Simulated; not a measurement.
Values are calculated unless marked as measured or tabulated.
All-electron atom: the radium ion Ra+ in [Rn] 7s1.

Code: a radial shooting solver on a logarithmic mesh with Libxc functionals. Model: Dirac Kohn-Sham, PBEsol, spin-unpolarised, spherical densities, point nucleus; speed of light set to 274.072 atomic units (2 times the physical value, a model run).

Energy parts (eV):
total: -639484.58
kinetic: 662659.66
electron-nucleus: -1539157.13
Hartree: 248092.06
exchange-correlation: -11079.17

Orbitals (lengths in bohr, moments of r in powers of bohr):
orbital	occ.	eigenvalue (eV)	<r^2>	small-component weight
1s1/2	2	-94107.28	0.0003712	2.61e-02
2s1/2	2	-16396.23	0.005670	5.90e-03
2p1/2	2	-15827.20	0.004121	5.93e-03
2p3/2	4	-15216.70	0.004411	5.74e-03
3s1/2	2	-4060.633	0.03490	2.03e-03
3p1/2	2	-3788.695	0.03183	2.02e-03
3p3/2	4	-3651.685	0.03330	1.96e-03
3d3/2	4	-3158.673	0.02527	1.94e-03
3d5/2	6	-3123.133	0.02569	1.92e-03
4s1/2	2	-989.8999	0.1608	7.11e-04
4p1/2	2	-867.2640	0.1622	6.88e-04
4p3/2	4	-832.7795	0.1690	6.67e-04
4d3/2	4	-611.5850	0.1705	6.18e-04
4d5/2	6	-603.5283	0.1728	6.12e-04
4f5/2	6	-302.8777	0.1711	5.29e-04
4f7/2	8	-300.7164	0.1723	5.26e-04
5s1/2	2	-209.0151	0.7155	2.14e-04
5p1/2	2	-163.6598	0.7935	1.93e-04
5p3/2	4	-156.0585	0.8280	1.86e-04
5d3/2	4	-81.0868	1.099	1.42e-04
5d5/2	6	-79.6950	1.115	1.40e-04
6s1/2	2	-35.0149	3.744	4.63e-05
6p1/2	2	-23.1387	4.878	3.55e-05
6p3/2	4	-22.0135	5.132	3.37e-05
7s1/2	1	-7.1161	23.87	7.39e-06

The highest occupied level is 7s1/2 at -7.116 eV. The density falls to 0.001 e/bohr^3 at r = 4.87 bohr.

Run time: the calculation behind this took 0.27 s of wall time on one thread (processor not recorded).
